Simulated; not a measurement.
Ideal-gas functions of CH4AlClO2, SMILES `C[O][Al]([OH])[Cl]` at 500 K and 1 bar, from a frequency run at PBE0-D4/def2-TZVP.

Molar mass 110.48 g/mol, point group Cs (symmetry number 1), electronic degeneracy 1, moments of inertia 142.74, 211.251, 350.828 u Å². Harmonic wavenumbers (cm⁻¹, unscaled): 84, 88, 102, 193, 260, 261, 336, 474, 642, 739, 926, 1183, 1192, 1240, 1488, 1496, 1502, 3015, 3082, 3092, 3967.

Use S(trans) = R[1.5 ln M + 2.5 ln T − 1.1517]; rotational temperatures θ = 24.2544 K / I; S(rot) = R[ln(√π/σ · √(T³/θAθBθC)) + 1.5]; for each mode x = 1.438777 ν̃/T, S = R[x/(eˣ − 1) − ln(1 − e⁻ˣ)] and H = RT x/(eˣ − 1); 1 cm⁻¹ = 0.0119627 kJ/mol; R = 8.31446 J/(mol·K).

Question: By hand: the entropy, in J/(mol·K).

Answer: Translation 178.3. Rotation: θ = 0.1699, 0.1148, 0.0691 K, giving 122.2. Vibration, mode by mode: 20.14, 19.76, 18.54, 13.31, 10.92, 10.89, 8.91, 6.35, 4.30, 3.45, 2.26, 1.25, 1.23, 1.10, 0.61, 0.60, 0.59, 0.01, 0.01, 0.01, 0.00, in all 124.3. Electronic 0.0. Sum 424.8 J/(mol·K).

Question: By hand: H − E and G − E in kJ/mol, counted from the electronic energy.

Answer: Zero-point energy ½ × 25362 × 0.0119627 = 151.7; thermal vibration 29.6; translation, rotation and pV give 4 RT = 16.6. H − E = 197.9 kJ/mol, and G − E = 197.9 − 500 × 424.8/1000 = -14.5 kJ/mol.

Vibration gives 29 % of the entropy, 58.4 J/(mol·K) of it from the modes under 150 cm⁻¹: soft modes count most, and the harmonic formula is weakest for them. The sum counts one conformer and one mirror image; others add a mixing term.

Wall-clock times of runs on this molecule (9 atoms): PBE0-D4/def2-TZVP relaxation, 20 s; PBE0-D4/def2-TZVP vibrational analysis, 86 s. They ran on 4 threads of Intel Xeon at 2.6 GHz. The hosts were shared, so the times are rough. The program was a development build.
